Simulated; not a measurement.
A set of 12 reactions (redistribution), with CCSD(T)/CBS values in kJ/mol:

| reaction | ΔE |
| --- | --- |
| `BOBF` + `[CH3][AlH][O][SiH2]C` → `[BH2][AlH][O][SiH2]C` + `COBF` | 247.3 |
| `BC(C)O[SiH3]` + `O[C]1([AlH2])CC1` → `B[C]1([AlH2])CC1` + `CC(O)O[SiH3]` | -89.5 |
| `CS[Si](F)(F)Cl` + `[AlH2][I]` → `F[Si](F)(Cl)I` + `C[S][AlH2]` | 32.7 |
| `BB(Cl)OC` + `CN([SiH3])[SiH2]Cl` → `COB([SiH3])Cl` + `BN(C)[SiH2]Cl` | -94.8 |
| `F[SiH2][AlH][GeH3]` + `BC[SiH2]BO` → `B[CH2][AlH][GeH3]` + `OB[SiH2][SiH2]F` | -34.9 |
| `[NH2][Mo](=[O])(=[O])[OH]` + `CB(N)Br` → `[CH3][Mo](=[O])(=[O])[OH]` + `NB(N)Br` | -10.6 |
| `[CH3][AlH][O][SiH](F)F` + `N=C(O)[SiH3]` → `[CH3][AlH][C](=N)O` + `F[SiH](F)O[SiH3]` | 58.5 |
| `CO[Si](O)(Cl)Cl` + `[SiH3][O][Al]([Cl])[Br]` → `CO[Si](O)(Cl)Br` + `[SiH3][O][Al]([Cl])[Cl]` | 4.8 |
| `[SiH3]BCS[SiH3]` + `OBCl` → `[SiH3]BCl` + `OBCS[SiH3]` | -0.3 |
| `B[CH](O)[GeH3]` + `C=C1C[SiH]1[SiH3]` → `B[SiH]1CC1=C` + `O[CH]([SiH3])[GeH3]` | 47.8 |
| `CS[Si]O[SiH3]` + `C[S][Ge][Cl]` → `CS[Si]SC` + `[SiH3][O][Ge][Cl]` | 52.3 |
| `CO[SiH2]BO` + `N[SiH2][TeH]` → `OB[TeH]` + `CO[SiH2][SiH2]N` | 12.4 |

Calculated with an electronic-structure code (gas phase, PBE0-D4/def2-TZVP geometries, no zero-point term in ΔE). CBS: MP2 limit from def2 TZ/QZ plus the TZ coupled-cluster correction, frozen cores. This one scheme is used for every species. DFT in def2-TZVPP. def2 core potentials past Kr. For Br, Ge, I, Mo, Te outer-core shells are correlated without core-valence functions, which leaves a few kJ/mol of doubt a bond. Scalar relativity is left out up to krypton. Each species was taken in one conformer, which may not be the lowest.

Question: Give the mean, mean absolute and largest difference (level minus CCSD(T)/CBS, kJ/mol) for: PBE-D4, ωB97X-V, ωB97M-V, B2PLYP, PBE, r2SCAN, PBE0, MP2/def2-TZVPP, SCS-MP2/def2-TZVPP, CCSD(T)/def2-TZVPP, HF/def2-QZVPP, SCS-MP2/def2-QZVPP, HF/CBS(def2), MP2/CBS(def2). (An estimate is asked.)

Answer: the program gave:
```
             level  mean  mean absolute  largest
            PBE-D4   0.3            5.8     15.5
           ωB97X-V   0.8            2.2     -8.1
           ωB97M-V   1.5            2.0      4.5
            B2PLYP   1.2            1.8      5.3
               PBE   0.5            5.8     15.8
            r2SCAN   1.8            3.0     10.1
              PBE0   1.3            4.1     13.6
    MP2/def2-TZVPP   0.9            3.0     11.0
SCS-MP2/def2-TZVPP   0.4            1.7      3.9
CCSD(T)/def2-TZVPP  -0.2            1.6     -4.3
     HF/def2-QZVPP   2.2            7.9     19.5
SCS-MP2/def2-QZVPP   0.6            1.7      5.0
      HF/CBS(def2)   2.3            7.9     19.7
     MP2/CBS(def2)   1.1            2.9     14.0
```

The largest T1 diagnostic in the set is 0.025, for `[CH3][Mo](=[O])(=[O])[OH]` (customary mark 0.02).

CCSD(T)/CBS is a level of theory with its own doubt, and the functionals carry their triple-zeta basis error, so these figures describe this set and don't rank the functionals.

Wall-clock times of runs on species here (4 to 14 atoms): PBE-D4/def2-TZVPP single point (48 runs), 0.6 to 12 s each on 2 to 4 threads, plus one NVIDIA H100 GPU for 2 of the runs; B97M-V/def2-TZVPP single point (28 runs), 1.9 to 16 s each on 2 to 4 threads; wB97M-V/def2-TZVPP single point (48 runs), 2.6 to 23 s each on 2 to 4 threads, plus one NVIDIA H100 GPU for 2 of the runs; MP2/def2-QZVPP single point (43 runs), 2.8 to 60 s each on 2 to 4 threads, plus one NVIDIA H100 GPU for 2 of the runs; PBE0-D4/def2-TZVP relaxation (48 runs), 3.3 s to 2.1 min each on 2 to 4 threads, plus one NVIDIA H100 GPU for 3 of the runs; PBE0-D4/def2-TZVP vibrational analysis (27 runs), 4.3 s to 5.4 min each on 2 to 4 threads, plus one NVIDIA H100 GPU for one of the runs. They ran on various AMD EPYC, Arm Neoverse and Intel Xeon processors (where recorded). Some hosts and some GPUs were shared, and the program was a development build.
